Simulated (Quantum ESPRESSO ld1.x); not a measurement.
The run below uses ld1.x (Quantum ESPRESSO 7.5).

```
 &input
    atom='Am',
    iswitch=1,
    rel=2,
    dft='PBESOL',
    config='[Hg] 6p2',
    rel_dist='energy',
    verbosity='high',
    lsmall=.true.,
    prefix='ld1',
    max_out_wfc=37,
    file_charge='ld1.rho',
 /
```

Command: `OMP_NUM_THREADS=1 ld1.x < ld1.in > ld1.out`

It prints, in part:

```
     Program LD1 v.7.5 starts

     --------------------------- All-electron run ----------------------------

     dirac relativistic calculation

     atomic number is 95.00
     dft =PBESOL   lsd =0 sic =0 latt =0  beta=0.20 tr2=1.0E-14
     Exchange-correlation= PBESOL
                           (   1   4  10   8   0   0   0)
     mesh =2145 r(mesh) =  99.29777 a.u. xmin = -8.00 dx = 0.00800
     1 Ry =  13.60569312 eV, c = 137.03599908

     n l j   nl                  e(Ry)          e(Ha)          e(eV)
     Spin orbit split results
     1 0 0.5 1S 1( 2.00)   -9226.079856764   -4613.039928382-125527.2112594
     2 0 0.5 2S 1( 2.00)   -1757.988547187    -878.994273593 -23918.6526868
     2 1 0.5 2P 1( 2.00)   -1696.946544894    -848.473272447 -23088.1339359
     2 1 1.5 2P 1( 4.00)   -1366.472168993    -683.236084497 -18591.8009924
     3 0 0.5 3S 1( 2.00)    -461.039300346    -230.519650173  -6272.7592381
     3 1 0.5 3P 1( 2.00)    -433.404469563    -216.702234781  -5896.7682110
     3 1 1.5 3P 1( 4.00)    -356.600379164    -178.300189582  -4851.7953264
     4 0 0.5 4S 1( 2.00)    -132.077697654     -66.038848827  -1797.0086227
     4 1 0.5 4P 1( 2.00)    -119.537558669     -59.768779335  -1626.3913399
     4 1 1.5 4P 1( 4.00)     -99.135825604     -49.567912802  -1348.8116207
     3 2 1.5 3D 1( 4.00)    -313.606676624    -156.803338312  -4266.8362035
     3 2 2.5 3D 1( 6.00)    -298.325603816    -149.162801908  -4058.9266163
     5 0 0.5 5S 1( 2.00)     -42.362497830     -21.181248915   -576.3711454
     5 1 0.5 5P 1( 2.00)     -37.326996794     -18.663498397   -507.8596636
     5 1 1.5 5P 1( 4.00)     -32.124896375     -16.062448188   -437.0814817
     4 2 1.5 4D 1( 4.00)     -79.406614890     -39.703307445  -1080.3820341
     4 2 2.5 4D 1( 6.00)     -75.694028868     -37.847014434  -1029.8697280
     6 0 0.5 6S 1( 2.00)     -17.908771606      -8.954385803   -243.6612507
     5 2 1.5 5D 1( 4.00)     -24.655918094     -12.327959047   -335.4608553
     5 2 2.5 5D 1( 6.00)     -23.832828860     -11.916414430   -324.2621557
     4 3 2.5 4F 1( 6.00)     -49.746168054     -24.873084027   -676.8310966
     4 3 3.5 4F 1( 8.00)     -48.748310612     -24.374155306   -663.2545545
     6 1 0.5 6P 1( 2.00)     -16.029537170      -8.014768585   -218.0929636
     6 1 1.5 6P 1( 0.00)     -14.552602732      -7.276301366   -197.9982469
     Averaged results
     1 0     1S 1( 2.00)   -9226.079856764   -4613.039928382-125527.2112594
     2 0     2S 1( 2.00)   -1757.988547187    -878.994273593 -23918.6526868
     2 1     2P 1( 6.00)   -1476.630294293    -738.315147147 -20090.5786403
     3 0     3S 1( 2.00)    -461.039300346    -230.519650173  -6272.7592381
     3 1     3P 1( 6.00)    -382.201742630    -191.100871315  -5200.1196213
     4 0     4S 1( 2.00)    -132.077697654     -66.038848827  -1797.0086227
     4 1     4P 1( 6.00)    -105.936403292     -52.968201646  -1441.3381937
     3 2     3D 1(10.00)    -304.438032939    -152.219016470  -4142.0904511
     5 0     5S 1( 2.00)     -42.362497830     -21.181248915   -576.3711454
     5 1     5P 1( 6.00)     -33.858929848     -16.929464924   -460.6742090
     4 2     4D 1(10.00)     -77.179063277     -38.589531638  -1050.0746505
     6 0     6S 1( 2.00)     -17.908771606      -8.954385803   -243.6612507
     5 2     5D 1(10.00)     -24.162064554     -12.081032277   -328.7416355
     4 3     4F 1(14.00)     -49.175963801     -24.587981901   -669.0730725
     6 1     6P 1( 2.00)     -15.044914211      -7.522457106   -204.6964858

     final scf error:  9.7E-15 reached in  30 iterations

     Etot =  -60940.012656 Ry,  -30470.006328 Ha, -829131.111107 eV

     Ekin =   76255.430650 Ry,   38127.715325 Ha, 1037507.988380 eV
     Encl = -157418.603611 Ry,  -78709.301805 Ha,-2141789.212577 eV
     Eh   =   21207.527932 Ry,   10603.763966 Ha,  288543.116942 eV
     Exc  =    -984.367627 Ry,    -492.183813 Ha,  -13393.003852 eV

     normalization and overlap integrals

     s(1S/1S) =  1.000000  <r> =   0.0130  <r2> =    0.0002  r(max) =   0.0076
     LC norm =  0.86225189 + SC norm =  0.13774811 =  1.00000000
     s(2S/2S) =  1.000000  <r> =   0.0537  <r2> =    0.0035  r(max) =   0.0459
     LC norm =  0.96734322 + SC norm =  0.03265678 =  1.00000000
     s(2P/2P) =  1.000000  <r> =   0.0433  <r2> =    0.0024  r(max) =   0.0333
     LC norm =  0.96722920 + SC norm =  0.03277080 =  1.00000000
     s(2P/2P) =  1.000000  <r> =   0.0540  <r2> =    0.0036  r(max) =   0.0420
     LC norm =  0.97268632 + SC norm =  0.02731368 =  1.00000000
     s(3S/3S) =  1.000000  <r> =   0.1401  <r2> =    0.0226  r(max) =   0.1308
     LC norm =  0.98874184 + SC norm =  0.01125816 =  1.00000000
     s(3P/3P) =  1.000000  <r> =   0.1314  <r2> =    0.0203  r(max) =   0.1208
     LC norm =  0.98879224 + SC norm =  0.01120776 =  1.00000000
     s(3P/3P) =  1.000000  <r> =   0.1505  <r2> =    0.0264  r(max) =   0.1395
     LC norm =  0.99040068 + SC norm =  0.00959932 =  1.00000000
     s(4S/4S) =  1.000000  <r> =   0.3035  <r2> =    0.1041  r(max) =   0.2888
     LC norm =  0.99585553 + SC norm =  0.00414447 =  1.00000000
     s(4P/4P) =  1.000000  <r> =   0.3013  <r2> =    0.1035  r(max) =   0.2865
     LC norm =  0.99596024 + SC norm =  0.00403976 =  1.00000000
     s(4P/4P) =  1.000000  <r> =   0.3385  <r2> =    0.1302  r(max) =   0.3205
     LC norm =  0.99658093 + SC norm =  0.00341907 =  1.00000000
     s(3D/3D) =  1.000000  <r> =   0.1295  <r2> =    0.0197  r(max) =   0.1071
     LC norm =  0.99050618 + SC norm =  0.00949382 =  1.00000000
     s(3D/3D) =  1.000000  <r> =   0.1351  <r2> =    0.0213  r(max) =   0.1115
     LC norm =  0.99089918 + SC norm =  0.00910082 =  1.00000000
     s(5S/5S) =  1.000000  <r> =   0.6207  <r2> =    0.4303  r(max) =   0.5934
     LC norm =  0.99859499 + SC norm =  0.00140501 =  1.00000000
     s(5P/5P) =  1.000000  <r> =   0.6412  <r2> =    0.4611  r(max) =   0.6078
     LC norm =  0.99868904 + SC norm =  0.00131096 =  1.00000000
     s(5P/5P) =  1.000000  <r> =   0.7145  <r2> =    0.5716  r(max) =   0.6799
     LC norm =  0.99889685 + SC norm =  0.00110315 =  1.00000000
     s(4D/4D) =  1.000000  <r> =   0.3337  <r2> =    0.1283  r(max) =   0.3079
     LC norm =  0.99679100 + SC norm =  0.00320900 =  1.00000000
     s(4D/4D) =  1.000000  <r> =   0.3447  <r2> =    0.1366  r(max) =   0.3179
     LC norm =  0.99693802 + SC norm =  0.00306198 =  1.00000000
     s(6S/6S) =  1.000000  <r> =   1.2027  <r2> =    1.6022  r(max) =   1.1713
     LC norm =  0.99951388 + SC norm =  0.00048612 =  1.00000000
     s(5D/5D) =  1.000000  <r> =   0.7758  <r2> =    0.6790  r(max) =   0.7248
     LC norm =  0.99907356 + SC norm =  0.00092644 =  1.00000000
     s(5D/5D) =  1.000000  <r> =   0.7983  <r2> =    0.7184  r(max) =   0.7424
     LC norm =  0.99911633 + SC norm =  0.00088367 =  1.00000000
     s(4F/4F) =  1.000000  <r> =   0.3303  <r2> =    0.1272  r(max) =   0.2688
     LC norm =  0.99727537 + SC norm =  0.00272463 =  1.00000000
     s(4F/4F) =  1.000000  <r> =   0.3355  <r2> =    0.1312  r(max) =   0.2731
     LC norm =  0.99733550 + SC norm =  0.00266450 =  1.00000000
     s(6P/6P) =  1.000000  <r> =   1.2710  <r2> =    1.7922  r(max) =   1.2388
     LC norm =  0.99955748 + SC norm =  0.00044252 =  1.00000000
     s(6P/6P) =  1.000000  <r> =   1.3886  <r2> =    2.1375  r(max) =   1.3636
     LC norm =  0.99961200 + SC norm =  0.00038800 =  1.00000000

     LC charge = 81.18885871 + SC charge =  0.81114130 = 82.00000000

     ------------------------ End of All-electron run ------------------------
```

Run on one thread of a shared host, so times are rough (Intel(R) Xeon(R) Processor @ 2.60GHz): 0.85 s of CPU time, 0.89 s wall, 30 iterations on 2145 mesh points.
